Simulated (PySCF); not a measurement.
# Frontier levels across methods

Compound: C₄H₇Al.
Z-matrix (Å and degrees, PBE0-D3(BJ)/def2-SVP geometry), rows numbered from 1:
```
Al
C   1  1.9517
C   2  1.5095  1  119.67
C   3  1.4944  2   98.73  1  -157.33
C   3  1.4641  2   61.02  1  -108.04
H   1  1.5907  2  120.68  3  -146.38
H   1  1.5941  2  118.73  3    33.80
H   2  1.1048  1  116.89  3   146.41
H   3  1.0895  2  130.49  5   119.29
H   4  1.0969  3  117.17  5   106.85
H   4  1.1006  3  119.03  5  -108.24
H   5  1.0894  2  130.43  3  -119.45
```

Basis pcSseg-2 throughout (PySCF), one geometry. Geometry: PBE0-D3(BJ)/def2-SVP, one conformer, isolated molecule.

Question: How do the orbital energies, the gap and the dipole change with the method?

Answer: 
```tsv
method	kind	HOMO (eV)	LUMO (eV)	gap (eV)	μ (D)	SCF cycles
BLYP	GGA	-5.81	-2.12	3.68	0.76	14
OPBE	GGA	-5.87	-1.91	3.96	0.73	14
B97-D	GGA	-5.88	-2.10	3.78	0.76	14
PBE	GGA	-5.93	-2.22	3.71	0.77	14
KT2	GGA	-5.96	-2.31	3.65	0.75	14
KT3	GGA	-5.96	-2.16	3.81	0.70	14
BP86	GGA	-6.02	-2.27	3.75	0.78	14
LDA	LDA	-6.07	-2.46	3.60	0.78	14
B97-2	global hybrid	-6.84	-1.44	5.40	0.71	13
B3LYP	global hybrid	-6.89	-1.68	5.21	0.71	13
PBE0	global hybrid	-7.09	-1.46	5.63	0.71	12
mPW1PW91	global hybrid	-7.12	-1.46	5.66	0.71	12
BHandHLYP	global hybrid	-8.16	-0.75	7.41	0.66	12
CAM-B3LYP	range-separated hybrid	-8.44	-0.60	7.84	0.67	12
wB97X-D	range-separated hybrid	-8.94	0.16	9.10	0.71	13
HF	Hartree–Fock	-9.77	1.02	10.78	0.63	10
LC-wPBE	range-separated hybrid	-9.79	0.47	10.26	0.66	12
```

The HOMO spans 3.99 eV, from BLYP down to LC-wPBE, and the gap runs from 3.60 eV (LDA) to 10.78 eV (HF). Over the methods BLYP (0 %), OPBE (0 %), B97-D (0 %), PBE (0 %), KT2 (0 %), KT3 (0 %), BP86 (0 %), LDA (0 %), B97-2 (21 %), B3LYP (20 %), PBE0 (25 %), mPW1PW91 (25 %), BHandHLYP (50 %), HF (100 %), a straight line through the gap against the share of exact exchange rises by 0.71 eV for each 10 % (correlation coefficient 0.999). The dipole ranges from 0.63 D (HF) to 0.78 D (BP86). This basis has no diffuse functions.

Run times: 17 timed runs behind this (inputs of 12 atoms) took 10 to 32 s of wall time each (median 24 s), on one thread of AMD EPYC 9R45. Of these: HF/pcSseg-2 NMR shielding, 10 s; PBE0/pcSseg-2 NMR shielding, 17 s; LDA/pcSseg-2 NMR shielding, 23 s; OPBE/pcSseg-2 NMR shielding, 27 s; PBE/pcSseg-2 NMR shielding, 27 s; LC-wPBE/pcSseg-2 NMR shielding, 32 s. The times give a sense of scale, and aren't a controlled comparison. The hosts were shared, so the times are rough.
